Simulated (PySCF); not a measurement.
Structure problem from calculated spectra and properties.

Formula: C4H10SSi.

* NMR, other nuclei: isotropic shieldings of nuclei other than C and H, by class: 430 (1 Si), 433 (1 S) ppm [GIAO PBE0/pcSseg-1]
* UV, first state: lowest singlet excitation: 4.44 eV (279 nm, f = 0.000) [TDDFT PBE0/def2-SVPD]
* 13C NMR: chemical shifts (computed TMS as zero) by class: 45.6 (1 C), 35.2 (1 C), 25.1 (1 C), 23.5 (1 C) ppm [GIAO PBE0/pcSseg-1]
* UV, strongest line: among the 6 lowest singlet transitions: S2 at 5.80 eV (214 nm, f = 0.031) [TDDFT PBE0/def2-SVPD]
* Polarisability: 94.5 au [PBE0/def2-SVPD]
* Rotational structure: rotational constants A, B, C: 5.593, 1.170, 1.021 GHz [GFN2-xTB]
* Dipole: 1.64 D [PBE0/def2-SVPD]

Gas-phase values; electronic properties from PySCF, density fitting. Levels stand in brackets. Geometry: GFN2-xTB, one conformer, isolated molecule. NMR classes are plain means over equivalent atoms (diastereotopic ones count apart unless rotation or inversion swaps them), as if these changed places fast.

Problem. Give a SMILES that accounts for the data.

Solution. Numbering: `[SiH3:1][CH2:2][C@@H:3]1[CH2:4][CH2:5][S:6]1`. Its formula, C4H10SSi, gives 1 degree of unsaturation: 1 ring and 0 π bonds in the structure found. 4 carbons fall into 4 classes; from least to most shielded: ring sp3 carbon bound to sulfur [C3] (45.6 ppm), four-membered-ring carbon [C4] (35.2 ppm), chain sp3 carbon bound to silicon [C2] (25.1 ppm), ring sp3 carbon bound to sulfur [C5] (23.5 ppm). The other shieldings belong to: 430 ppm, SiH3 silicon [Si1]; 433 ppm, sulfide sulfur [S6]. The optimised geometry has point group C1 and is an asymmetric top. Structure: `C1CS[C@@H]1C[SiH3]`. Computed isomers that give other values at the same levels: `CSC1C[SiH2]C1` (13C chemical shifts (computed TMS as zero) by class: 46.1 (1 C), 20.2 (2 C), 20.2 (1 C) ppm); `CCS[C@H]1C[SiH2]1` (13C chemical shifts (computed TMS as zero) by class: 30.0 (1 C), 17.0 (1 C), 14.3 (1 C), 6.1 (1 C) ppm); `CC[SiH]1CSC1` (13C chemical shifts (computed TMS as zero) by class: 19.0 (2 C), 13.0 (1 C), 8.3 (1 C) ppm). The assignments are read from this structure; whether some other isomer fits the data as well wasn't checked. The mirror image fits equally.

Shape of the structure used: `[SiH3:1][CH2:2][C@@H:3]1[CH2:4][CH2:5][S:6]1`: Si1–C2–C3–C4 -70°.

Wall times with 16 atoms in the input: TDDFT PBE0/def2-SVPD, 31 s; PBE0/pcSseg-1 NMR shielding (4 runs), 25 to 61 s each. They ran on one thread of various AMD EPYC, Arm Neoverse and Intel Xeon processors. Each time covers all that its run computed. The hosts were shared, so the times are rough.
